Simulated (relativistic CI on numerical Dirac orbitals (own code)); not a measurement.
**Line list: Electric-dipole lines, Lv78+**

These numbers are calculated, not measured: Dirac-Coulomb-Breit CI, KLI orbitals optimised for each configuration, a model potential for QED, unscaled Slater integrals (own radial code, finite nucleus).

Configurations in the expansion (outside the closed core [Ar] 3d10): 4s2.4p6.4d2, 4s2.4p6.4d.4f, 4s2.4p5.4d3, 4s2.4p5.4d2.4f, 4s.4p6.4d3, 4s.4p6.4d2.4f, 4s2.4p6.4f.5s, 4s2.4p6.4d.5s, 4s2.4p6.4d.5p, 4s2.4p5.4d2.5s, 4s2.4p6.4d.5d, 4s2.4p6.4d.5f, 4s2.4p6.5s.5p, 4s2.4p6.4d.5g, 4s2.4p6.4d.6s, 4s2.4p6.4d.7s, 4s2.4p6.4f2, 4s2.4p5.4f3, 4s.4p6.4f3, 4p6.4d4, 4p5.4d5, 4p5.4d4.4f, 4s2.4p6.4f.5p, 4s2.4p5.4f2.5p, 4s.4p6.4f2.5p, 4s2.4p6.5s2, 4s2.4p5.4f.5s2, 4s.4p6.4f.5s2, 4s2.4p6.5p2, 4s2.4p5.4f.5p2, 4s.4p6.4f.5p2, 4s.4p6.4d.5s2, 4s.4p5.4d.4f.5s2, 4p6.4d.4f.5s2, 4p6.4d2.5s2, 4p5.4d3.5s2, 4p5.4d2.4f.5s2. Double excitations out of closed p, d and f shells are left out; levels of such configurations are missing from the list, as are those of other unlisted configurations, and high levels can miss mixing partners. These lack a partner that the ground configuration has and come out too high: 4s2.4p5.4d2.5s.

| λ vac (nm) | Lower | Upper | A (s⁻¹) | E lower (10³ cm⁻¹) | E upper (10³ cm⁻¹) |
| --- | --- | --- | --- | --- | --- |
| 2.0110 | 4s2.4p6.4d2 3F_2 [1] | 4s2.4p6.4d.4f 3G°_3 [38] | 1.33e+13 | 0.0 | 4972.7 |
| 2.0375 | 4s2.4p6.4d2 3F_3 [3] | 4s2.4p6.4d.4f 3F°_3 [80] | 6.49e+12 | 1531.9 | 6440.0 |
| 2.0407 | 4s2.4p6.4d2 3F_3 [3] | 4s2.4p6.4d.4f 3G°_4 [79] | 5.28e+12 | 1531.9 | 6432.3 |
| 2.0431 | 4s2.4p6.4d2 3P_0 [2] | 4s2.4p6.4d.4f 3D°_1 [39] | 9.86e+12 | 144.4 | 5039.0 |
| 2.0469 | 4s2.4p6.4d2 3P_2 [4] | 4s2.4p6.4d.4f 3D°_2 [81] | 7.71e+12 | 1592.3 | 6477.8 |
| 2.0482 | 4s2.4p6.4d2 3P_1 [6] | 4s2.4p6.4d.4f 3P°_1 [82] | 8.12e+12 | 1618.8 | 6501.2 |
| 2.0628 | 4s2.4p6.4d2 3P_2 [4] | 4s2.4p6.4d.4f 3F°_3 [80] | 4.85e+12 | 1592.3 | 6440.0 |
| 2.0770 | 4s2.4p6.4d2 1G_4 [5] | 4s2.4p6.4d.4f 3G°_4 [79] | 6.03e+12 | 1617.7 | 6432.3 |
| 2.0776 | 4s2.4p6.4d.4f 3H°_5 [42] | 4s2.4p6.4f2 1I_6 [317] | 7.82e+12 | 5188.3 | 10001.5 |
| 2.0846 | 4s2.4p6.4d2 3F_2 [1] | 4s2.4p6.4d.4f 3F°_2 [37] | 8.50e+12 | 0.0 | 4797.1 |
| 2.0889 | 4s2.4p6.4d2 1G_4 [5] | 4s2.4p6.4d.4f 1H°_5 [78] | 7.25e+12 | 1617.7 | 6404.9 |
| 2.1061 | 4s2.4p5.4d3 3P°_1 [8] | 4s2.4p5.4d2.4f 3D_2 [115] | 4.71e+12 | 2706.8 | 7454.9 |
| 2.1085 | 4s2.4p5.4d3 3F°_3 [10] | 4s2.4p5.4d2.4f 3F_3 [117] | 4.02e+12 | 2726.1 | 7468.8 |
| 2.1093 | 4s2.4p5.4d3 1H°_5 [28] | 4s2.4p5.4d2.4f 3H_6 [207] | 5.40e+12 | 4330.8 | 9071.6 |
| 2.1098 | 4s2.4p5.4d3 3H°_6 [20] | 4s2.4p5.4d2.4f 3I_7 [195] | 5.66e+12 | 4215.4 | 8955.1 |
| 2.1104 | 4s2.4p5.4d3 3F°_3 [10] | 4s2.4p5.4d2.4f 3G_4 [116] | 5.50e+12 | 2726.1 | 7464.5 |
| 2.1127 | 4s2.4p5.4d3 3D°_2 [7] | 4s2.4p5.4d2.4f 3F_3 [106] | 4.38e+12 | 2654.5 | 7387.7 |
| 2.1207 | 4s2.4p5.4d3 3G°_5 [19] | 4s2.4p5.4d2.4f 3I_6 [192] | 4.30e+12 | 4213.5 | 8928.9 |
| 2.1566 | 4s2.4p6.4d2 3F_4 [11] | 4s2.4p5.4d3 3D°_3 [125] | 7.03e+12 | 3111.9 | 7748.8 |
| 2.1660 | 4s2.4p6.4d2 1G_4 [5] | 4s2.4p5.4d3 1F°_3 [77] | 7.09e+12 | 1617.7 | 6234.5 |
| 2.1672 | 4s2.4p6.4d2 3F_3 [3] | 4s2.4p5.4d3 3D°_2 [75] | 6.31e+12 | 1531.9 | 6146.1 |
| 2.1751 | 4s2.4p6.4d2 3P_2 [4] | 4s2.4p5.4d3 3S°_1 [76] | 5.67e+12 | 1592.3 | 6189.8 |
| 2.1894 | 4s2.4p6.4d2 3F_2 [1] | 4s2.4p5.4d3 3D°_1 [36] | 5.72e+12 | 0.0 | 4567.5 |
| 2.1912 | 4s2.4p6.4d2 3F_4 [11] | 4s2.4p5.4d3 3F°_4 [120] | 7.80e+12 | 3111.9 | 7675.6 |
| 2.1932 | 4s2.4p6.4d.4f 3H°_4 [35] | 4s2.4p5.4d2.4f 3I_5 [211] | 7.37e+12 | 4558.7 | 9118.2 |
| 2.2329 | 4s2.4p6.4d2 1G_4 [5] | 4s2.4p5.4d3 3F°_4 [74] | 3.26e+12 | 1617.7 | 6096.1 |
| 2.2374 | 4s2.4p6.4d2 3F_3 [3] | 4s2.4p5.4d3 3F°_3 [67] | 2.50e+12 | 1531.9 | 6001.4 |
| 2.2547 | 4s2.4p6.4d2 1D_2 [12] | 4s2.4p5.4d3 3P°_2 [118] | 5.03e+12 | 3164.8 | 7599.9 |
| 2.3382 | 4s2.4p6.4d2 3F_4 [11] | 4s2.4p5.4d3 3G°_5 [107] | 2.47e+12 | 3111.9 | 7388.8 |
| 2.7139 | 4s2.4p6.4d2 3F_4 [11] | 4s2.4p6.4d.4f 3G°_5 [88] | 1.58e+12 | 3111.9 | 6796.7 |

Terms are leading LS components. Brackets give the number of a level in order of energy, since labels repeat. The list gives strong lines, with weight on those to low levels, without lines whose two gauges differ by over a factor of 2.5, among the lowest 400 of 5247 levels, so that lines to higher ones, which can be the strongest, are missing. Levels whose partners in the same complex of configurations lie outside the list can be far off, and so can their lines. Rates are taken at the computed energies, electric ones in the length gauge.

At this charge energies of transitions that change n are usually good to better than 1 %, and those within a shell (Δn = 0) to a few per cent.

LS names give the leading component of a level, which can be under half, so a name can repeat, a term be missing and a line seem to break the LS rules.

Cost: the calculation behind this took 8.7 s of wall time on one thread of Intel Xeon Platinum 8375C (Ice Lake). The host was shared with other jobs, which can slow a run.
